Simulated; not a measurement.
Program: an electronic-structure code.

Input file:

```yaml
crystal:
  periodic: [false, false, false]
  atoms:
    - { symbol: W, position_ang: [-0.358195, -0.095707, -0.140421] }
    - { symbol: F, position_ang: [-0.529508, 0.269813, 1.696013] }
    - { symbol: H, position_ang: [0.848364, -1.086485, -0.795112] }
    - { symbol: H, position_ang: [1.078919, 0.640392, -0.666005] }
    - { symbol: H, position_ang: [-0.891648, -1.410808, -1.041264] }
    - { symbol: H, position_ang: [-0.214362, -1.632698, 0.524879] }
    - { symbol: F, position_ang: [-1.738322, 0.67358, -1.155954] }
    - { symbol: P, position_ang: [2.774081, 2.673266, 1.852183] }
    - { symbol: H, position_ang: [3.181079, 1.357775, 1.420779] }
    - { symbol: H, position_ang: [2.200359, 2.985177, 0.566182] }
    - { symbol: H, position_ang: [1.518334, 2.184295, 2.36492] }
basis:
  gaussian: { orbitals: def2-SVP }
hamiltonian:
  xc: pbe
neb:
  order_check: false
  images: 7
  f_tol: 0.05
  max_iterations: 8
  final_atoms:
    - { symbol: W, position_ang: [0.27807789, 0.18972053, -0.34014544] }
    - { symbol: F, position_ang: [-0.00421226, 0.08602393, 2.22124211] }
    - { symbol: H, position_ang: [1.49479774, -0.71577936, 0.41624616] }
    - { symbol: H, position_ang: [-0.43876014, 1.58735328, 0.29636442] }
    - { symbol: H, position_ang: [-1.32267904, 0.03813044, 0.18391368] }
    - { symbol: H, position_ang: [-0.1773784, -1.32641582, 0.25472168] }
    - { symbol: F, position_ang: [0.38949015, 0.18732331, -2.17942195] }
    - { symbol: P, position_ang: [1.90185191, 1.61374388, 0.83459997] }
    - { symbol: H, position_ang: [3.20526656, 1.25961973, 0.35229673] }
    - { symbol: H, position_ang: [1.8057802, 2.92697429, 0.26622565] }
    - { symbol: H, position_ang: [6.7368664, 6.71190581, 8.32015698] }
  initial_path: idpp
```

Command:

```bash
$ dft run input.yaml --threads 2 --pin off --max-ram 3072MiB --backend cpu --events-out ev --progress --plain --runs-dir out
```

Problem. Is this a sound run?

Solution. One atom of the last end point was typed 6 Å (or 6 cell lengths) along each axis away from where it belongs. The program accepted the input, but its numbers aren't properties of this system. The run was cut off at its time limit.

```
NEB end point (image 0): max|allowed force component| = 2.970e-2 eV/Å (the criterion of neb.relax_end_points is 1.000e-2)
WARN: NEB end point (image 8): max|allowed force component| = 1.632e0 eV/Å (the criterion of neb.relax_end_points is 1.000e-2). That is over neb.f_tol: it is no minimum, so the barrier can be far off. Relax it first
NEB iter   1: max|band force component| = 5.692e0 eV/Å  barrier→ = 8.1160 eV  barrier← = 1.7575 eV  Δτ_max = 0.2000 Å  (2055 SCF iters)
NEB iter   2: max|band force component| = 3.095e0 eV/Å  barrier→ = 6.4007 eV  barrier← = 0.0423 eV  Δτ_max = 0.2000 Å  (587 SCF iters)
Error: SIGTERM received: run cancelled behind 630 evaluations of the mean field
```

Time and hardware: the PBE/def2-SVP path search behind this (11 atoms in its input) was stopped at its time limit after 90 s of wall time on 2 threads of Arm Neoverse V2, with a peak memory of 0.23 GiB. The host was shared, so the time is rough. The program was a development build.
